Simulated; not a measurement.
Born–Oppenheimer molecular dynamics of C2H11GaSi (15 atoms, charge 0, multiplicity 1). It starts at the highest image of a converged band. Of that band: The profile has 2 maxima (images 2, 5) with wells between them (image 3): this band takes more than one step, which may be the mechanism or a detour left from its start path. A vibrational analysis at the climbing image gives one clearly imaginary mode, 1039i cm⁻¹: a first-order saddle point.

These are results of RKS PBE/def2-SVP, not measurements.

```yaml
ensemble: NVE (velocity Verlet)
time_step: 0.5 fs
steps_asked: 200
starting_velocities_drawn_for: 100 K
seed: 7479
```

First frame:

```xyz
15
Properties=species:S:1:pos:R:3
Ga -0.151 -0.179 -0.131
H -0.083 0.472 1.473
C 1.553 0.282 -1.046
H 1.747 -0.506 -1.803
H 1.348 1.213 -1.618
C 2.755 0.465 -0.115
H 2.982 -0.459 0.458
H 3.673 0.727 -0.683
H 2.585 1.273 0.625
H -1.677 -0.324 -0.439
Si 0.317 -2.520 1.036
H 0.180 -3.358 -0.212
H 1.708 -2.740 1.572
H -0.671 -3.052 2.042
H 0.101 -0.679 1.495
```

**Question.** What does the run give?

**Answer.** The run went to its last step.

```yaml
steps_done: 200
time_covered: 100 fs
mean_temperature_over_the_second_half: 462 K
spread_of_the_potential_energy_over_the_second_half: 2.4 meV per atom
mean_potential_energy_of_the_second_half_above_the_start: -40.6 meV per atom
```

The conserved energy stayed within 0.048 meV per atom of its start (net change -0.0093 meV per atom), so the integration is sound. The kinetic energy rose, since the run started high on the potential surface and went downhill. It ends in pieces (C2H7Ga + H4Si), so much of that is their flight and rotation, not heat. A run of 0.1 ps of so small a system gives no equilibrium averages. The orbitals stay closed-shell, which can raise the energy where a bond breaks towards radicals; this wasn't checked here.

**Question.** What happens to the structure?

**Answer.** Between its relaxed ends the band would form Ga1–Si11, H2–H15 and break Ga1–H2, Si11–H15. These pairs go: Ga1–Si11 2.66 → 4.05 Å, H2–H15 1.17 → 3.60 Å, Ga1–H2 1.73 → 1.64 Å, Si11–H15 1.91 → 1.48 Å. In the last frame they stand as before the step (other bonds may differ from the relaxed reactants and products). Also parted: Ga1–H15 1.72 → 2.85 Å. It ends as C2H7Ga + H4Si. Pairs count as bonded within 1.25 times the sum of covalent radii (0.12 Å more for H–H). The details hang on the random start.

**Question.** How do temperature and energy run in time?

**Answer.** 
```json
{"time (fs)": "0", "T (K)": "100", "potential energy less start (eV)": "0.000", "conserved less start (meV/atom)": "0.00"}
{"time (fs)": "3", "T (K)": "70", "potential energy less start (eV)": "0.050", "conserved less start (meV/atom)": "0.04"}
{"time (fs)": "6", "T (K)": "77", "potential energy less start (eV)": "0.039", "conserved less start (meV/atom)": "0.03"}
{"time (fs)": "9", "T (K)": "123", "potential energy less start (eV)": "-0.039", "conserved less start (meV/atom)": "0.04"}
{"time (fs)": "12", "T (K)": "220", "potential energy less start (eV)": "-0.201", "conserved less start (meV/atom)": "0.00"}
{"time (fs)": "15", "T (K)": "251", "potential energy less start (eV)": "-0.253", "conserved less start (meV/atom)": "0.00"}
{"time (fs)": "18", "T (K)": "313", "potential energy less start (eV)": "-0.357", "conserved less start (meV/atom)": "0.02"}
{"time (fs)": "21", "T (K)": "421", "potential energy less start (eV)": "-0.539", "conserved less start (meV/atom)": "-0.03"}
{"time (fs)": "24", "T (K)": "416", "potential energy less start (eV)": "-0.531", "conserved less start (meV/atom)": "0.03"}
{"time (fs)": "27", "T (K)": "476", "potential energy less start (eV)": "-0.632", "conserved less start (meV/atom)": "-0.01"}
{"time (fs)": "30", "T (K)": "489", "potential energy less start (eV)": "-0.653", "conserved less start (meV/atom)": "0.00"}
{"time (fs)": "33", "T (K)": "433", "potential energy less start (eV)": "-0.559", "conserved less start (meV/atom)": "0.02"}
{"time (fs)": "36", "T (K)": "402", "potential energy less start (eV)": "-0.507", "conserved less start (meV/atom)": "0.02"}
{"time (fs)": "39", "T (K)": "370", "potential energy less start (eV)": "-0.453", "conserved less start (meV/atom)": "0.01"}
{"time (fs)": "42", "T (K)": "340", "potential energy less start (eV)": "-0.403", "conserved less start (meV/atom)": "0.04"}
{"time (fs)": "45", "T (K)": "407", "potential energy less start (eV)": "-0.515", "conserved less start (meV/atom)": "-0.01"}
{"time (fs)": "48", "T (K)": "410", "potential energy less start (eV)": "-0.521", "conserved less start (meV/atom)": "0.02"}
{"time (fs)": "51", "T (K)": "425", "potential energy less start (eV)": "-0.547", "conserved less start (meV/atom)": "0.01"}
{"time (fs)": "54", "T (K)": "455", "potential energy less start (eV)": "-0.597", "conserved less start (meV/atom)": "0.00"}
{"time (fs)": "57", "T (K)": "445", "potential energy less start (eV)": "-0.579", "conserved less start (meV/atom)": "0.03"}
{"time (fs)": "60", "T (K)": "480", "potential energy less start (eV)": "-0.639", "conserved less start (meV/atom)": "-0.01"}
{"time (fs)": "63", "T (K)": "458", "potential energy less start (eV)": "-0.601", "conserved less start (meV/atom)": "0.01"}
{"time (fs)": "66", "T (K)": "443", "potential energy less start (eV)": "-0.575", "conserved less start (meV/atom)": "0.02"}
{"time (fs)": "69", "T (K)": "479", "potential energy less start (eV)": "-0.638", "conserved less start (meV/atom)": "0.00"}
{"time (fs)": "72", "T (K)": "451", "potential energy less start (eV)": "-0.589", "conserved less start (meV/atom)": "0.02"}
{"time (fs)": "75", "T (K)": "445", "potential energy less start (eV)": "-0.579", "conserved less start (meV/atom)": "0.03"}
{"time (fs)": "78", "T (K)": "486", "potential energy less start (eV)": "-0.648", "conserved less start (meV/atom)": "-0.01"}
{"time (fs)": "81", "T (K)": "469", "potential energy less start (eV)": "-0.620", "conserved less start (meV/atom)": "0.03"}
{"time (fs)": "84", "T (K)": "504", "potential energy less start (eV)": "-0.680", "conserved less start (meV/atom)": "-0.01"}
{"time (fs)": "87", "T (K)": "483", "potential energy less start (eV)": "-0.643", "conserved less start (meV/atom)": "0.01"}
{"time (fs)": "90", "T (K)": "453", "potential energy less start (eV)": "-0.592", "conserved less start (meV/atom)": "0.04"}
{"time (fs)": "93", "T (K)": "491", "potential energy less start (eV)": "-0.657", "conserved less start (meV/atom)": "-0.02"}
{"time (fs)": "96", "T (K)": "446", "potential energy less start (eV)": "-0.582", "conserved less start (meV/atom)": "0.03"}
{"time (fs)": "99", "T (K)": "442", "potential energy less start (eV)": "-0.574", "conserved less start (meV/atom)": "0.00"}
```

Time of the run: 3.6 min on 4 threads of AMD EPYC 9B14 (Zen 4) (shared host), peak memory 0.22 GiB.
